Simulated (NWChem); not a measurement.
System: GaNH$_{4}$OF$_{2}$; SMILES of its parts N.[OH][Ga]([F])[F]

NWChem input:

```
start job
memory heap 200 mb stack 900 mb global 1100 mb
geometry units angstroms noautoz
  Ga    -0.011561     0.059656    -0.184499
  F      0.408970    -1.490646    -0.958796
  F      1.287031     1.277809    -0.282991
  O     -1.741021     0.590625    -0.107137
  H     -2.056243     0.961493    -0.949929
  N      0.147785    -0.488754     1.808393
  H      0.879972     0.061172     2.277952
  H      0.380083    -1.487931     1.890468
  H     -0.753268    -0.314270     2.275314
end
basis spherical
  Ga library cc-pvdz
  F library cc-pvdz
  O library cc-pvdz
  H library cc-pvdz
  N library cc-pvdz
end
dft
  xc hfexch
  iterations 150
  mulliken
end
task dft energy
```

All runs use the structure optimised with PBE-D3(BJ)/def2-SVP.

**Question.** Give the results of this calculation. (Hartree-Fock/cc-pVDZ.) Quantities: basis functions; energy (Ha); highest occupied level (eV); orbital gap (eV); dipole (D).

**Answer.** 
```yaml
number_of_basis_functions: 103
energy (Ha): -2253.91
highest occupied level (eV): -12.91
orbital gap (eV): 16.04
dipole (D): 4.99
```
